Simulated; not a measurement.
Values are calculated unless marked as measured or tabulated.
At, 85 electrons, occupied as [Hg] 6p5.

Code: a radial shooting solver on a logarithmic mesh with Libxc functionals. Model: scalar-relativistic Kohn-Sham, LDA (Slater exchange, Perdew-Wang correlation), spin-unpolarised, spherical densities, finite nucleus; Fermi nuclear charge, rms radius 5.5391 fm.

Energy parts (eV):
part                       energy
total                  -621725.75
kinetic                 709568.45
electron-nucleus      -1557643.40
Hartree                 237210.68
exchange-correlation    -10861.48

Orbitals (lengths in bohr, moments of r in powers of bohr; r(90%) holds 90 % of the orbital's charge):
| orbital | occ. | eigenvalue (eV) | r(90%) | <r^2> |
|---|---|---|---|---|
| 1s | 2 | -95783.56 | 0.0281 | 0.0003257 |
| 2s | 2 | -17367.88 | 0.100 | 0.004916 |
| 2p | 6 | -14784.40 | 0.0961 | 0.004238 |
| 3s | 2 | -4237.376 | 0.244 | 0.03156 |
| 3p | 6 | -3504.076 | 0.252 | 0.03297 |
| 3d | 10 | -2787.272 | 0.237 | 0.02733 |
| 4s | 2 | -997.1240 | 0.521 | 0.1491 |
| 4p | 6 | -756.7898 | 0.562 | 0.1716 |
| 4d | 10 | -488.5501 | 0.604 | 0.1906 |
| 4f | 14 | -194.8734 | 0.657 | 0.2072 |
| 5s | 2 | -186.5471 | 1.12 | 0.6952 |
| 5p | 6 | -116.9205 | 1.28 | 0.9009 |
| 5d | 10 | -39.7475 | 1.67 | 1.450 |
| 6s | 2 | -19.6359 | 2.83 | 4.280 |
| 6p | 5 | -6.8504 | 3.94 | 7.949 |
| 7s | 0 | -0.7237 | 10.0 | 50.51 |

The highest occupied level is 6p at -6.850 eV. For comparison, the ionisation energy in NIST's Atomic Spectra Database is 9.318 eV (measured). In exact Kohn-Sham theory the highest level is minus the ionisation energy, but local and semilocal functionals leave it too shallow, through self-interaction and a potential that decays too fast; potentials with the right tail come closer. The density falls to 0.001 e/bohr^3 at r = 4.66 bohr. The electron density at the nucleus is 3.79e+06 e/bohr^3 (large components only).

Beside tabulated values, note that spin-unpolarised runs miss the spin-polarisation part of the exchange energy of open shells, and scalar-relativistic runs lack spin-orbit coupling.

Run time: the calculation behind this took 0.15 s of wall time on one thread (processor not recorded).
